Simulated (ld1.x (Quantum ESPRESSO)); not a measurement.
# Pseudopotential generation for Ra: ultrasoft, PBE, fully relativistic.

- Element: Ra
- Generator: ld1.x (Quantum ESPRESSO) 7.5
- Type: ultrasoft
- Functional: PBE
- Relativity: fully relativistic
- Frozen core: [Xe] 4f14 5d10
- Valence charge: 10
- Reference configuration: 6s2 6p6 6d0 7s0 7p0 (charge +2)
- Partial waves: 6s (bound): rcut 2.35, rcutus 2.55 bohr; 7s (bound, empty): rcut 2.35, rcutus 2.55 bohr; 6p (bound): rcut 2.80, rcutus 3.15 bohr; 7p (bound, empty): rcut 2.80, rcutus 3.15 bohr; 6d (bound, empty): rcut 4.45, rcutus 4.80 bohr; 6d channel at -0.65 Ry: rcut 4.45, rcutus 4.80 bohr
- Local potential: all-electron potential smoothed inside 2.50 bohr (lloc = -2)
- Core correction: a·sin(br)/r model core inside 2.45 bohr
- Augmentation charge: built from norm-conserving waves at rcut, not smoothed further

Open shells are filled in proportion to 2j + 1 (rel_dist='average').

Poles of the logarithmic derivatives, all-electron (AE) and pseudo (PS). s: poles at -0.7, 1.5, 4.8 (AE) and -0.3, 2.6 (PS) Ry. p3/2: poles at -0.0, 2.4 (AE) and -1.2, 0.3, 3.7 (PS) Ry. d3/2: poles at -0.8, 0.9, 3.5 (AE) and -1.5, -0.8, -0.7, 4.4 (PS) Ry. d5/2: poles at -0.7, 0.9, 3.6 (AE) and -1.7, -0.7, 4.3 (PS) Ry. Test radius 5.23 bohr.

* Configuration tests: test run stopped at test 2 of 7 (negative rho), 1 before it not solved; not counted: 6s2 6p6 6d0 7s2 7p0 (pseudo-atom not self-consistent, printed error -1.7 eV)
* Lowest eigenvalue of the overlap operator: -4.98 (d5/2 channel); it is negative, so in a basis up to 400 Ry S is not positive definite and the file is unfit for use

A Bessel basis up to 400 Ry misses an occupied level by 0.44 Ry, so cutoffs and ghosts were not judged. Its overlap operator is not positive definite in a basis up to 400 Ry (lowest eigenvalue p1/2 -0.54, d3/2 -4.91, d5/2 -4.98), so the file is unfit for use: the generalised eigenproblem breaks down once the basis is large enough, and its test numbers describe a broken file.

Time and hardware: the run behind this took 2.6 s (wall time) on one thread (processor not recorded).
